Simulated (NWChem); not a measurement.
```tsv
	SMILES	formula	geometry optimised at
A	OB1C=C[C@H]1F	C3H4BFO	PBE0/def2-SVP
B	[F][V]([F])([F])([F])[F]	VF5	PBE-D3(BJ)/def2-SVP
C	FB1COC1=O	C2H2BFO2	PBE0/def2-SVP
D	O=[SiH2]	SiH2O	PBE-D3(BJ)/def2-SVP
```

### Question
Rank by dipole moment, lowest first, as NWChem gives it at PW6B95/def2-SVP. Flexible species stand in one conformer each, which need not be the lowest.

### Answer
B (0.00 D), A (0.90 D), D (3.43 D), C (3.69 D)
